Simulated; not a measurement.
Isolated molecules relaxed with PBE0-D4/def2-TZVP; ΔE leaves out vibrations. CCSD(T)/CBS adds triple-zeta CCSD(T) − MP2 to the extrapolated MP2 energy (def2 sets, frozen cores). This one scheme is used for every species. DFT in def2-TZVPP. B3LYP here is the variant with VWN-RPA as its local correlation; programs differ in this. For Se outer-core shells are correlated without core-valence functions, which leaves a few kJ/mol of doubt a bond. Scalar relativity is left out up to krypton. Each species was taken in one conformer, which may not be the lowest.

`CC(N)=[Se]` + H₂ → `NC=[Se]` + CH₄  (hydrogenolysis of a C–C bond)

`CC(N)=[Se]`:

Cartesian coordinates in Å:
```
C -0.462 0.091 -0.999
C 0.394 0.345 0.201
N 0.234 -0.524 1.199
Se 1.540 1.723 0.312
H -0.190 0.759 -1.810
H -0.360 -0.947 -1.334
H -1.514 0.256 -0.744
H 0.767 -0.407 2.044
H -0.409 -1.296 1.131
```

H₂:

Cartesian coordinates in Å:
```
H -0.353 -0.100 0.066
H 0.353 0.100 -0.066
```

`NC=[Se]`:

Cartesian coordinates in Å:
```
N 0.141 0.477 0.553
C -0.141 -0.265 -0.512
Se -0.062 -2.040 -0.600
H 0.075 1.481 0.532
H 0.430 0.026 1.407
H -0.442 0.321 -1.380
```

CH₄:

Z-matrix (Å, degrees):
```
C
H 1 1.090
H 1 1.090 2 109.5
H 1 1.090 2 109.5 3 -120.0
H 1 1.090 2 109.5 3 120.0
```

```csv
level,ΔE (kJ/mol)
B3LYP-D4,-51.3
LC-ωPBE,-51.4
```

Q: What does CCSD(T)/CBS give? (Best estimate.)

A: The calculation gave: -46.8 kJ/mol. The listed levels differ from it by -4.5, -4.6 kJ/mol.

Q: What do rigid-rotor, harmonic-oscillator terms from PBE0-D4/def2-TZVP frequencies (298.15 K, 1 bar) make of the CCSD(T)/CBS value? (An estimate is asked.)

A: the program gave: ΔZPE = +18.2 kJ/mol, ΔH = -31.5 kJ/mol, ΔS = 11 J/(mol·K), ΔG = -34.7 kJ/mol. Modes under 50 cm⁻¹ make the entropy rough.

Largest T1 diagnostic among the species: 0.017.

Leaving LDA and LC-ωPBE aside and taking each functional with its dispersion term where it has one, the values, not all of them listed here, spread over 13.1 kJ/mol, from B2PLYP to revPBE-D4. LDA lies +12.4 kJ/mol from PBE without D4. At CCSD(T), def2-SVP lies −4.7 kJ/mol from the extrapolated value and def2-TZVPP −2.1 kJ/mol. The D4 term adds +9.6 kJ/mol with B3LYP and +5.1 kJ/mol with PBE0; it sums over pairs of atoms, weighted by their polarisabilities, and B3LYP, whose exchange is more repulsive, gets the larger term.

CCSD(T)/CBS has its own doubt, a few kJ/mol and more with outer-core shells, so smaller differences from it don't rank the levels.

Wall times of runs on species here (2 to 9 atoms): revPBE-D4/def2-TZVPP single point (4 runs), 0.1 to 1.9 s each; PBE0-D4/def2-TZVPP single point (4 runs), 0.05 to 3.3 s each; CCSD(T)/def2-SVP single point (4 runs), 0.1 to 6.5 s each; LC-wPBE/def2-TZVPP single point (2 runs), 1.9 to 2.9 s each; PBE0-D4/def2-TZVP relaxation (4 runs), 0.15 to 63 s each; PBE0-D4/def2-TZVP vibrational analysis (4 runs), 0.15 s to 1.8 min each. They ran on 2 to 4 threads of Arm Neoverse V1 (where recorded). Some hosts were shared, and the program was a development build.
